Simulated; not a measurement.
Results of a calculation; reference values are marked as such.
Br3+, 32 electrons, occupied as [Ar] 3d10 4s1.5 4p2 5s0.5 (fractional occupations, a model configuration). Level of theory: scalar-relativistic Kohn-Sham, PBEsol, spin-unpolarised, spherical densities, finite nucleus; Fermi nuclear charge, rms radius 4.1629 fm (a radial shooting solver on a logarithmic mesh with Libxc functionals).

Local quantities along the radius. ELF = 1/(1 + alpha^2) is the electron localisation function; alpha = (tau - tau_W)/tau_unif compares the Pauli kinetic energy density with that of the uniform gas. tau is taken from the large components.

```
   r/bohr * ELF (the largest magnitude, 1, reaches the edge; | marks zero)
 0.001433 |                                                      *
 0.001655 |                                                      *
 0.001896 |                                                      *
 0.002189 |                                                      *
 0.002528 |                                                      *
  0.00292 |                                                      *
 0.003345 |                                                      *
 0.003864 |                                                      *
 0.004462 |                                                      *
 0.005112 |                                                      *
 0.005904 |                                                      *
 0.006818 |                                                      *
 0.007874 |                                                      *
 0.009021 |                                                      *
  0.01042 |                                                      *
  0.01203 |                                                      *
  0.01379 |                                                      *
  0.01592 |                                                      *
  0.01839 |                                                      *
  0.02123 |                                                     *
  0.02433 |                                                     *
   0.0281 |                                                    *
  0.03245 |                                                 *
  0.03717 |                                            *
  0.04293 |                                   *
  0.04958 |                         *
  0.05726 |                  *
   0.0656 |               *
  0.07576 |                 *
   0.0875 |                        *
   0.1002 |                                *
   0.1158 |                                      *
   0.1337 |                                          *
   0.1544 |                                          *
   0.1769 |                                      *
   0.2043 |                             *
   0.2359 |                 *
   0.2703 |             *
   0.3122 |                *
   0.3605 |                          *
   0.4164 |                                    *
    0.477 |                                         *
   0.5509 |                                          *
   0.6363 |                                       *
    0.729 |                                  *
   0.8419 |                       *
   0.9722 |             *
    1.123 |         *
    1.286 |             *
    1.486 |                      *
    1.716 |                            *
    1.966 |                        *
     2.27 |            *
    2.622 |    *
    3.028 |  *
    3.469 |   *
    4.006 |           *
    4.627 |                          *
    5.301 |                                       *
    6.122 |                                               *
     7.07 |                                                  *
    8.165 |                                                   *
```

On this mesh the ELF has minima near r = 0.066, 0.27, 1.1, 3.0 bohr, which separate the shells, and maxima near 0.15 (0.78), 0.55 (0.78), 1.7 (0.53).

The calculation behind this took 0.12 s of wall time on one thread of Arm Neoverse N1. The host was shared with other jobs.
